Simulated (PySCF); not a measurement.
C$_{7}$H$_{15}$N$_{2}$ (SMILES C[CH]NC(C)=NC(C)C), doublet, geometry from GFN2-xTB. Base run: PBE/STO-3G (PySCF).

The PySCF input:
```python
from pyscf import gto, scf, dft

mol = gto.Mole()
mol.atom = '''
    C    -3.420056   -1.597763    0.176505
    C    -2.006349   -1.160448    0.154906
    N    -1.689458    0.157373    0.059383
    C    -0.426847    0.667147   -0.055032
    C    -0.357716    2.178691   -0.113803
    N     0.549685   -0.161215   -0.113423
    C     1.916861    0.263436   -0.214234
    C     2.547757    0.278647    1.183683
    C     2.650365   -0.734252   -1.112300
    H    -4.078469   -0.777320    0.461459
    H    -3.749026   -1.965708   -0.802994
    H    -3.558447   -2.415351    0.884502
    H    -1.187829   -1.848651    0.088333
    H    -2.457648    0.814580    0.091242
    H     0.304786    2.558323    0.662344
    H    -1.341135    2.623173    0.021313
    H     0.037196    2.498121   -1.078251
    H     2.017641    1.271740   -0.653033
    H     2.460331   -0.707771    1.631512
    H     3.598758    0.550886    1.121283
    H     2.036499    0.993352    1.825346
    H     3.703659   -0.474858   -1.188813
    H     2.555801   -1.733532   -0.697006
    H     2.212193   -0.732842   -2.107306
'''
mol.basis = 'sto-3g'
mol.charge = 0
mol.spin = 1
mol.verbose = 4
mol.build()

mf = dft.UKS(mol)
mf.xc = 'pbe'
mf.kernel()
```

The base run was repeated with changes; each row names its change, and settings that it needs were set with it.

```
change                             ΔE vs base (eV)  <S^2>  SCF cycles  dipole (D)
---------------------------------  ---------------  -----  ----------  ----------
base                                          0.00  0.755          13        2.27
charge = -1; multiplicity = 1                 4.77  0.000          12           -
reference = restricted open-shell             0.02  0.750          13        2.28
charge = 0; multiplicity = 6                 16.10  8.754          12        1.01
charge = 0; multiplicity = 4                  5.65  3.754          18        1.07
charge = 2; multiplicity = 2                 15.68  0.756          16           -
charge = 1; multiplicity = 3                  5.93  2.010          15           -
charge = 1; multiplicity = 1                     …  0.000          11           -
```

**Question.** What belongs in the gaps?

**Answer.** 
- charge = 1; multiplicity = 1, ΔE vs base (eV): 3.66

Open shells are given as the SCF converged; they aren't shown to be the lowest states, and a large step between rows can be another state.

All states are at the same geometry, so the differences are vertical. Another spin state of an ion may lie lower. Anions depend strongly on diffuse functions, and one that lies above the neutral species isn't bound at this level. A row whose <S^2> is well above S(S+1) is a mixture of spin states.
